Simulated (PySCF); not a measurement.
**Does the structure fit the spectrum?**

A compound C7H13FOSi gives the data below (simulated from a calculation) and was assigned the structure `C=C[C@@]1([C@@H](F)OC)CC[SiH2]1`.

¹³C{¹H} NMR (computed): δ 160.8 (CH), 142.3 (C), 93.0 (CH2), 45.2 (CH2), 18.9 (CH), 10.0 (CH2, 2C).

¹H NMR (600 MHz, computed): δ 5.69 (d, 1H), 5.12 (s, 2H), 4.74 (m, 2H), 2.43 (m, 2H), 2.01 (m, 1H), 1.61 (br s, 1H), 0.90 (m, 2H), 0.37 (m, 2H).

[PySCF 2.14.0 with density-fitted response routines: GFN2-xTB geometry; shielding tensors at PBE0/pcSseg-1 (GIAO); fast rotation and ring inversion assumed for equivalent nuclei; relativity neglected; a single conformation; isolated molecule]

Referencing at the same level of theory: ¹H (σ = 31.72 ppm) and ¹³C (σ = 186.93 ppm) vs TMS.

**Question.** Compare with the shifts computed for the proposed structure, pairing carbons in order of shift.

**Answer.** Mapped SMILES: `[CH2:1]=[CH:2][C@@:3]1([C@@H:4]([F:5])[O:6][CH3:7])[CH2:8][CH2:9][SiH2:10]1`. Hydrogens are named by the atom that carries them.

```csv
atom,computed for proposal,given list,difference
C2,152.2,160.8,-8.6
C4,122.5,142.3,-19.8
C1,119.6,93.0,+26.6
C7,58.3,45.2,+13.1
C3,48.5,18.9,+29.6
C8,29.9,10.0,+19.9
C9,4.4,10.0,-5.6
```

The rms difference is 19.5 ppm and the largest +29.6 ppm at C3 (allylic fully substituted sp3 carbon bonded to Si). The proposal also would give 7 carbon signals, not 6. The carbon types in order of shift don't match either: CH, CH, CH2, CH3, C, CH2, CH2 for the proposal against CH, C, CH2, CH2, CH, CH2, CH2 in the data. The proposal doesn't fit.

**Question.** Which isomer fits?

**Answer.** SMILES O[SiH2]/C(=C\C1CC1)CCF.

- Carbon types of the structure: 1 × C, 2 × CH, 4 × CH2, leaving 3 H on heteroatoms.
- δC 160.8: alkene CH; the olefinic region.
- δC 142.3: fully substituted alkene carbon; the olefinic region.
- δC 93.0: sp3 CH2 bonded to F; the inductive effect lowers its shielding.
- δH 4.74: hydrogen on an sp3 CH2 bonded to F; its carbon carries F, an electronegative neighbour.

Other isomers checked: C/C(=C(\[SiH3])C(=O)F)C(C)C (rms 19.9 ppm); C/C(C(=O)F)=C(\[SiH3])C(C)C (rms 21.6 ppm).

The shifts were computed for this structure.

The OH or NH signal is concentration- and solvent-dependent in practice; the value given is the gas-phase one. Splittings by ¹⁹F in the carbon and heteronuclear signals aren't shown, as no couplings were computed. Shifts are as computed. Against solution values, carbons near 30 ppm lie about +3 ppm off and those near 130 ppm about +5 ppm. Of 1211 compounds with measured shifts, 218 miss one by over three times the rms of a fit or turn the order of signals round; such compounds aren't used in these exercises. Multiplicities follow the n + 1 count of equivalent neighbours, as no J values were calculated; m marks all less simple cases, F and P coupling included.

Time and hardware: 4 timed runs behind this (PBE0/pcSseg-1 NMR shielding; inputs of 23 atoms) took 46 s to 3.5 min of wall time each, on one thread of Arm Neoverse V1 or Arm Neoverse V2 (where recorded). Some hosts were shared with other jobs.
